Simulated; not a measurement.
Consider the substitution at a C–C bond: `BCCN` + `[OH][GeH3]` → `NC[O][GeH3]` + `BC`.

Calculated with an electronic-structure code (gas phase, PBE0-D4/def2-TZVP geometries, no zero-point term in ΔE). CCSD(T)/CBS adds triple-zeta CCSD(T) − MP2 to the extrapolated MP2 energy (def2 sets, frozen cores). This one scheme is used for every species. DFT in def2-TZVPP. B3LYP here is the variant with VWN-RPA as its local correlation; programs differ in this. For Ge outer-core shells are correlated without core-valence functions, which leaves a few kJ/mol of doubt a bond. Scalar relativity is left out up to krypton. One conformer a species, not always the lowest.

```tsv
level	ΔE (kJ/mol)	difference from CCSD(T)/CBS
PBE-D4	5.0	-6.5
PBE0-D4	8.1	-3.4
ωB97M-V	7.8	-3.7
PBE	5.0	-6.5
r2SCAN	3.5	-8.0
B3LYP	2.7	-8.8
MP2/def2-TZVPP	11.3	-0.2
SCS-MP2/def2-TZVPP	9.1	-2.4
HF/def2-QZVPP	3.7	-7.8
HF/CBS(def2)	3.8	-7.7
CCSD(T)/CBS	11.5	0
```

Largest T1 diagnostic among the species: 0.012.

In def2-TZVPP, CCSD(T) changes the Hartree–Fock value by +5.4 kJ/mol (the triples alone add −0.6 kJ/mol) and MP2 changes it by +8.4 kJ/mol. From PBE to PBE0 (25 % exact exchange), in def2-TZVPP and without D4, ΔE moves by +3.3 kJ/mol.

CCSD(T)/CBS has its own doubt, a few kJ/mol and more with outer-core shells, so smaller differences from it don't rank the levels.

Wall times of runs on species here (6 to 12 atoms): PBE-D4/def2-TZVPP single point (4 runs), 0.4 to 3 s each; CCSD(T)/def2-TZVPP single point (4 runs), 2.5 s to 7.2 min each. They ran on 2 to 4 threads of Arm Neoverse V2 or Intel Xeon 6975P-C (where recorded). Some hosts were shared, so the times are rough. The program was a development build.
